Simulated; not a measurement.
The fluorine ion F3+, 6 electrons, occupied as [He] 2s2 2p2 (the NIST ground configuration).

Method: non-relativistic Kohn-Sham, PBE, spin-polarised, spherical densities, point nucleus; open shells are filled with parallel spins first; computed with a radial shooting solver on a logarithmic mesh with Libxc functionals.

Energy parts (hartree):
| part | energy |
|---|---|
| total | -95.40557 |
| kinetic | 95.25671 |
| electron-nucleus | -213.42773 |
| Hartree | 31.25249 |
| exchange-correlation | -8.48704 |

Orbitals (lengths in bohr, moments of r in powers of bohr; r(max) is where P^2 peaks):
orbital  occ.  eigenvalue (hartree)  r(max)
1s up       1             -27.23559  0.1146
1s down     1             -27.15162  0.1145
2s up       1              -3.42774  0.7150
2s down     1              -3.22073  0.7230
2p up       2              -2.75957  0.6199
2p down     0              -2.54285  0.6317

The highest occupied level is 2p up at -75.092 eV. The density falls to 0.001 e/bohr^3 at r = 2.25 bohr. Virial ratio -V/T = 2.00156. The spin density at the nucleus is -0.0931 e/bohr^3 (1s -0.8399, 2s 0.7468), a Fermi contact field of -4.88 T. Summed over all electrons, <r^2> = 3.576 bohr^2, which gives a Langevin (diamagnetic) susceptibility term of -2.83 x 10^-6 cm^3/mol. Spin moment in Bohr magnetons: 2. For comparison, the ionisation energy in NIST's Atomic Spectra Database is 87.18 eV (semi-empirical). In exact Kohn-Sham theory the highest level is minus the ionisation energy, but local and semilocal functionals leave it too shallow, through self-interaction and a potential that decays too fast; potentials with the right tail come closer. The electron density at the nucleus is 457.7 e/bohr^3.

Timing: the run behind this took 0.09 s of wall time on one thread (processor not recorded).
